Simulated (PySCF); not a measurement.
# How methods differ on the ionisation energy of Fr⁸¹⁺

Fr⁸¹⁺ [He] 2s2 2p2 (3P) → Fr⁸²⁺ [He] 2s2 2p1 (2P), as a difference of total energies. All numbers are calculated (PySCF 2.14, scalar relativity by spin-free X2C-1e, in an uncontracted even-tempered set (18 s from 66 bohr⁻², ratio 2.2; 13 p from 86 bohr⁻², ratio 2.2; 5 d from 320 bohr⁻², ratio 2.4; 5 f from 480 bohr⁻², ratio 2.4; 4 g from 710 bohr⁻², ratio 2.4)). Correlated levels: nothing frozen; virtual orbitals above 40 to 60 times the deepest correlated orbital energy dropped. The calculations carry no spin-orbit coupling.

| method | ionisation energy (eV) |
| --- | --- |
| UHF | 24987.0 |
| LDA | 24976.1 |
| PBE | 24984.0 |
| PBE0 | 24985.0 |
| r2SCAN | 24992.1 |
| PW91 | 24986.4 |
| BLYP | 24986.5 |
| MP2 (all electrons) | 24987.3 |
| SCS-MP2 (all electrons) | 24987.0 |

Spin-orbit coupling is strong in these open shells (close to jj coupling). The scalar numbers leave it out and a first-order estimate fails, so it can dominate the gap to the real levels.

For this ion Breit and QED terms and the two-electron picture change, all absent here, outweigh the differences among the correlated methods.

For comparison: 27060 ± 160 eV (theoretical estimate listed by NIST; NIST Atomic Spectra Database, ionization energies).
